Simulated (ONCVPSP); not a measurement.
## uranium: ONCV pseudisation with PBEsol, scalar-relativistic reference atom.

| Property | Result |
| --- | --- |
| Element | U (Z = 92) |
| Generator | ONCVPSP 4.0.1 |
| Type | optimised norm-conserving Vanderbilt (ONCV) |
| Functional | PBEsol |
| Relativity | scalar-relativistic |
| Frozen core | [Xe] 4f14 5d10 |
| Valence charge | 14 |
| Reference configuration | 5f3 6s2 6p6 6d1 7s1.75 (charge +0.25) |
| Partial waves | 6s+7s: rc 2.70 bohr, ncon 5, nbas 8, qcut 5.8 1/bohr, 2 projectors; 6p: rc 3.00 bohr, ncon 4, nbas 7, qcut 4.3 1/bohr, 2 projectors, debl 1 Ha; 6d: rc 4.00 bohr, ncon 3, nbas 8, qcut 4.8 1/bohr, 2 projectors, debl 1.4 Ha; 5f: rc 1.80 bohr, ncon 4, nbas 8, qcut 11.4 1/bohr, local |
| Local potential | the f channel |
| Core correction | Teter function, fcfact 2.25, rcfact 1.7 |

Results:

```json
{
  "Cutoffs needed": "42 Ha and 48 Ha (the cutoffs (Ha) at which the residual kinetic energy of the hardest occupied pseudo-wave falls to 1 and 0.1 mHa per electron)",
  "Ghost test": "ghosts flagged at negative energy: s at -171.8 eV, p at -29.7 eV; GHOST(+) flagged for d at 59.0 eV; a true bound ghost makes a file unfit for plane-wave use",
  "Largest excitation error": "-103 meV (all-electron minus pseudo) for 5f2 6s2 6p6 6d2 7s1, out of 4 test configurations",
  "rms error of d²Exc/dni dnj": "5.37 mHa without and 1.72 mHa with the model core"
}
```

Generation and tests took about 7 s on one core of a shared server CPU.
